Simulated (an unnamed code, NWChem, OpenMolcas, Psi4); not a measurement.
# A small benchmark: atomisation enthalpy at 298 K

8 molecules with halogens; the atomisation enthalpy at 298 K in kJ/mol, computed less measured. Shapes, held fixed at every level: PBE0-D4/def2-TZVP. Flexible molecules stand in one conformer, not always the lowest. Thermal terms are harmonic and unscaled (B3LYP/6-31G*, PBE0-D4/def2-TZVP); the spin-orbit lowering of the free atoms is taken from their spectra. Programs: unnamed code, NWChem 7.3.0, OpenMolcas 26.06, Psi4 1.11. A level may come from different programs for different species; with the same settings they agree closely. Measured values: Active Thermochemical Tables, CRC Handbook of Chemistry and Physics, NIST-JANAF tables.

Levels: A = SVWN5/6-31G* (spherical functions); B = BHLYP/6-31G* (spherical functions); C = CAM-B3LYP/6-31G* (spherical functions).

| molecule | from tabulated heats | A | B | C |
| --- | --- | --- | --- | --- |
| HCl (hydrogen chloride) | 431 | +32 | -45 | -32 |
| CBr2Cl2 (dibromodichloromethane) | 1180 | +314 | -196 | -100 |
| CHBrCl2 (bromodichloromethane) | 1341 | +286 | -139 | -60 |
| C2H4Cl2 (1,2-dichloroethane) | 2678 | +428 | -118 | -20 |
| C2H5Br (bromoethane) | 2699 | +394 | -77 | +4 |
| Si(CH3)F3 | 3292 | +473 | -150 | +8 |
| C3H7F (1-fluoropropane) | 4042 | +617 | -108 | +38 |
| C4H9Cl (1-chlorobutane) | 5105 | +744 | -139 | +16 |

**Question.** Sum up the errors.

**Answer.** 
| level | kind | mean error | mean absolute error | worst case |
| --- | --- | --- | --- | --- |
| SVWN5/6-31G* (spherical functions) | LDA | +411.0 | 411.0 | C4H9Cl |
| BHLYP/6-31G* (spherical functions) | global hybrid | -121.5 | 121.5 | CBr2Cl2 |
| CAM-B3LYP/6-31G* (spherical functions) | range-separated hybrid | -18.2 | 34.8 | CBr2Cl2 |

On this set CAM-B3LYP/6-31G* (spherical functions) has the smallest mean absolute error and SVWN5/6-31G* (spherical functions) the largest. SVWN5/6-31G* (spherical functions) is too high in 8 of 8; BHLYP/6-31G* (spherical functions) is too low in 8 of 8. The heats of C3H7F (1-fluoropropane), C4H9Cl (1-chlorobutane) come from older tables and can be uncertain by 10 kJ/mol or more. Heats of the atoms come from ATcT where it has them. The tabulated value of Si(CH3)F3 is in doubt (older tables, estimates, or at odds with other calculations) and kept here. Over the 7 molecules whose values aren't doubted the mean absolute errors are A 402.1; B 117.4; C 38.6. A functional in a double-zeta set wins here by errors that cancel. For SVWN5/6-31G* (spherical functions) the error tends to grow with the atomisation enthalpy. Relativity is left out for Br. The set is small.

Cost: PBE0-D4/def2-TZVP vibrational analysis in the unnamed code (7 runs, 2 to 14 atoms), 1.5 s to 2 min each on 2 to 4 threads. Each time covers all that its run computed. Some hosts were shared, and the unnamed code was a development build.
